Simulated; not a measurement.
Computed order of ionisation of meitnerium. At each step one electron was removed from each of the four highest sub-shells of the ion before, moves of one valence electron (up to charge 6) and the configuration listed by NIST were tried, and the lowest configuration was kept. Level of theory: Dirac Kohn-Sham, relativistic LDA (MacDonald-Vosko exchange, VWN5 correlation), spin-unpolarised, spherical densities, finite nucleus; Fermi nuclear charge, rms radius of each element as measured or else 0.836 A^(1/3) + 0.57 fm (a radial shooting solver on a logarithmic mesh with Libxc functionals). Sub-shells are occupied by j as written (lower j first in brackets).

species         lowest configuration found  NIST configuration  margin to the next tried (eV)  IE (eV)  NIST IE (eV)    kind
Mt28+    [Xe] 4f14 5d10 5f(5/2: 3, 7/2: 0)                   -                          3.458   736.88             -
Mt29+    [Xe] 4f14 5d10 5f(5/2: 2, 7/2: 0)                   -                         184.53   773.32             -
Mt30+    [Xe] 4f14 5d10 5f(5/2: 1, 7/2: 0)                   -                         185.39   810.27             -
Mt31+                       [Xe] 4f14 5d10                same                         186.21   1034.7          1035  theory
Mt32+         [Xe] 4f14 5d(3/2: 4, 5/2: 5)                same                         32.136   1074.3          1072  theory
Mt33+         [Xe] 4f14 5d(3/2: 4, 5/2: 4)                same                         32.675   1114.2          1112  theory
Mt34+         [Xe] 4f14 5d(3/2: 4, 5/2: 3)                same                         33.218   1154.4          1154  theory
Mt35+         [Xe] 4f14 5d(3/2: 4, 5/2: 2)                same                         33.766   1195.1          1195  theory
Mt36+         [Xe] 4f14 5d(3/2: 4, 5/2: 1)                same                         34.320   1236.0          1234  theory
Mt37+         [Xe] 4f14 5d(3/2: 4, 5/2: 0)                same                         34.880   1312.7          1311  theory
Mt38+         [Xe] 4f14 5d(3/2: 3, 5/2: 0)                same                         154.61   1355.5          1352  theory
Mt39+         [Xe] 4f14 5d(3/2: 2, 5/2: 0)                same                         155.04   1398.6          1397  theory

Reference values: NIST Atomic Spectra Database (exp. = measured, semi-emp. = semi-empirical, theory = theoretical value adopted there). Spin polarisation and multiplet splitting are left out, so open shells lie too high by an amount that depends on their filling.

Beside tabulated values, note that spin-unpolarised runs miss the spin-polarisation part of the exchange energy of open shells.

Time and hardware: 13 timed runs behind this needed 0.1 to 0.12 s of wall time each (median 0.11 s), on one thread (processor not recorded).
